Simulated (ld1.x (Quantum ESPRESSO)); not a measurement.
# Transferability test, TM potential for neptunium

ld1.x (Quantum ESPRESSO) 7.5 input, shortened:

```
&input
   title='Np', zed=93., rel=1, dft='PBESOL', iswitch=3,
   config='[Rn] 5f3 6d2 7s2 7p0'
 /
 &inputp
   pseudotype=2, tm=.true., lloc=-1, rcloc=1.60,
   nlcc=.true., rcore=1.25
 /
4
7S  1  0   2.00   0.00  2.85  2.85  0.0
6P  2  1   6.00   0.00  2.25  2.25  0.0
6D  3  2   2.00   0.00  2.75  2.75  0.0
5F  4  3   3.00   0.00  1.55  1.55  0.0
 &test
   configts(1)='5f3 6p6 6d2 7s2 7p0'
 /
```

Energies are relative to the spin-unpolarised reference configuration 5f3 6p6 6d2 7s2 7p0; without spin polarisation the order of configurations can differ from experiment. Not all tests gave a result: 4 of 7 tests not solved or not reliable. Left out of the table: 5f4 6p6 6d1 7s2 7p0 (solver errors, printed error -1133 eV); 5f5 6p6 6d0 7s2 7p0 (solver errors, printed error -1079 eV); 5f4 6p6 6d2 7s1 7p0 (solver errors, printed error +3.4 eV); 5f5 6p6 6d0 7s1 7p0 (solver errors, printed error -649 meV). The frozen-core shift is the all-electron ΔE with the core orbitals held at their reference shape minus the fully relaxed ΔE.

| valence configuration | charge | ΔE all-electron (eV) | error AE − PS (meV) | frozen-core shift (meV) |
| --- | --- | --- | --- | --- |
| 5f4 6p6 6d1 7s1 7p0 | +1 | 3.616 | -178 | +161 |
| 5f4 6p6 6d1 7s0 7p0 | +2 | 15.852 | -282 | +168 |
| 5f4 6p6 6d1 7s0 7p2 | 0 | 3.588 | +0.3 | +161 |

Note: ghost states, extra bound levels that the all-electron valence spectrum of the same l lacks: s at -180.2 eV, s at -19.3 eV. A true bound ghost makes a file unfit for plane-wave use.

Timing: the calculation behind this took 6 s (wall time) on one thread (processor not recorded).
